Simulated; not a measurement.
Spin states of MoO, started linear. Each multiplicity (1, 7) was relaxed separately, from its own r2SCANh/def2-TZVP with def2 ECPs geometry; that of the singlet:

```xyz
2

Mo    -0.0035    -0.0060    -0.8221
O      0.0035     0.0060     0.8221
```

Charge 0. Energies are electronic, without zero-point terms. Runs at multiplicity 3, 5 are not shown (unconverged, doubtful or too high), so this orders the listed states alone. The multiplicity alone is fixed; the spatial state is the one that the search reached.

Results with frozen-core CCSD(T)/def2-TZVP with def2 ECPs (restricted for the singlet, unrestricted otherwise):

| state | ΔE (kcal/mol) | <S²> of the reference | point group | bonding | Hessian |
|---|---|---|---|---|---|
| singlet | 0.0 | 0.00 | C∞v | same bonds | minimum |
| septet | 34.9 | 12.01 | C∞v | same bonds | minimum |

- singlet: Bonds (Å): Mo1–O2 1.645.
- septet: Bonds (Å): Mo1–O2 1.999.

Frozen orbitals beyond the core potentials: 1. Spin–orbit coupling is left out, which matters for heavy atoms.
singlet: The log notes that the restricted HF determinant, a minimum among restricted ones, is lowered by spin polarisation, as is common in HF with low-lying triplets, stretched bonds or diradicals.
singlet: A triplet lies lower and the symmetry allows degenerate orbitals, so this restricted singlet may rest on one determinant of a state that needs two.
